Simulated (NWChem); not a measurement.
# C2H6BN; SMILES of its parts B.CC#N

```xyz
10

B      1.9279     0.1310     0.8870
H      2.3917    -1.0109     0.8650
H      2.5818     0.9150     0.1960
H      1.7629     0.5459     2.0360
C     -1.8190    -0.1234    -0.8369
C     -0.5050    -0.0272    -0.2312
N      0.5522     0.0444     0.2559
H     -2.1316    -1.1847    -0.9107
H     -1.8082     0.3130    -1.8563
H     -2.5667     0.4230    -0.2272
```
Atoms are numbered in this order, from 1.

All runs use the structure optimised with PBE-D3(BJ)/def2-SVP.

**Question.** List the 4 lowest vertical singlet excitations from PBE/6-31+G* (spherical d), full TDDFT (NWChem).

**Answer.** 
| state | energy (eV) | oscillator strength | leading excitation (squared amplitude) |
|---|---|---|---|
| S1 | 4.88 | 0.000 | HOMO → LUMO (0.34) |
| S2 | 5.06 | 0.006 | HOMO−1 → LUMO+1 (0.42) |
| S3 | 5.06 | 0.006 | HOMO−1 → LUMO (0.42) |
| S4 | 5.40 | 0.002 | HOMO → LUMO+2 (0.97) |
